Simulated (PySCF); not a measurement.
**Spinor energies of U⁸⁵⁺ (uranium, charge +85)**

Start: [He] 2s2 2p3; 2p1/2 filled at m_j = -1/2, +1/2; 2p3/2 filled at m_j = +3/2. Calculated with PySCF 2.14 in an even-tempered Gaussian basis (16 s from 84 bohr⁻², ratio 2.4; 13 p from 110 bohr⁻², ratio 2.4; 5 d from 360 bohr⁻², ratio 2.6; 4 f from 530 bohr⁻², ratio 2.6): generalised Hartree-Fock with the X2C-1e Hamiltonian and a Gaussian nucleus; one run each with spin-orbit coupling (SO) switched off, then screened by Boettger's factors.

| spinor shell | electrons | ε, spin-free (eV) | ε, screened SO (eV) | weight of nominal j (screened SO) | rms radius, screened SO (bohr) |
| --- | --- | --- | --- | --- | --- |
| 1s1/2 | 2 | -126779.5 | -126630.0 | 1.000 | 0.0152 |
| 2s1/2 | 2 | -31175.1 | -31129.6 | 1.000 | 0.0603 |
| 2p1/2 | 2 | -27754.5 | -30651.2 | 1.000 | 0.0502 |
| 2p3/2 | 1 | -27754.5 | -26615.7 | 1.000 | 0.0590 |

| quantity | spin-free | screened SO |
| --- | --- | --- |
| E (hartree) | -15139.93769 | -15317.88701 |
| M_J | 3/2 | 3/2 |
| ⟨J²⟩ | 3.750 | 3.750 |
| ⟨L²⟩ | 0.000 | 2.661 |
| ⟨S²⟩ | 3.750 | 1.455 |

Each row is a mean over spinors that exchange with the open shell spreads.

Breit and QED terms are absent; they matter most for the inner s and p1/2 levels.

Densities and radii are taken from the X2C orbitals without a picture-change correction, which distorts them close to the nucleus.

Without spin-orbit coupling the j labels of p, d and f shells carry no meaning; the spin-free column gives the mean over the occupied spinors of each nl shell.

Time and hardware: of two timed runs behind this, the shorter took 4.1 s of wall time and the longer 9.4 s, on one thread of Arm Neoverse N1. The hosts were shared, so the times are rough. Work shared with other runs, such as the integrals, isn't counted.
